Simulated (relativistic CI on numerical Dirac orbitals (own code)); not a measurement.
# Magnetism of Es⁴⁺, 5f9, in a crystal field

Calculated by Dirac-Coulomb-Breit CI, KLI orbitals optimised for each configuration, model QED, valence Slater integrals scaled by 0.75, one configuration in a parametric crystal field (own radial code).

Field parameters in Wybourne normalisation. The field is a parameter set, without covalency.

S is read from ⟨S²⟩ = S(S + 1).

Powder χT (cm³ K mol⁻¹) by Van Vleck's formula, with temperature-independent terms:

```csv
Field,2 K,5 K,10 K,20 K,50 K,100 K,200 K,300 K
"C2v, B20 = 1510, B22 = -110, B40 = 450, B42 = -1160, B44 = 610, B60 = -2450, B62 = -50, B64 = 680, B66 = -1130 cm⁻¹",11,11,11,11.1,11.4,11.8,12.3,12.5
"D3d, B20 = -3750, B40 = 2970, B43 = 870, B60 = -1640, B63 = -1960, B66 = -2730 cm⁻¹",6.66,6.98,7.52,8.58,10.6,11.6,12.2,12.4
```

Q: For C2v, B20 = 1510, B22 = -110, B40 = 450, B42 = -1160, B44 = 610, B60 = -2450, B62 = -50, B64 = 680, B66 = -1130 cm⁻¹: what effective moment follows at 300 K?

A: μ_eff = √(8χT) = 10.01 μB. The LS value g√(J(J + 1)) of the free ion's 6H°_15/2 level is 10.65 μB. The level holds only 62 % of that term, so intermediate coupling accounts for much of any difference.
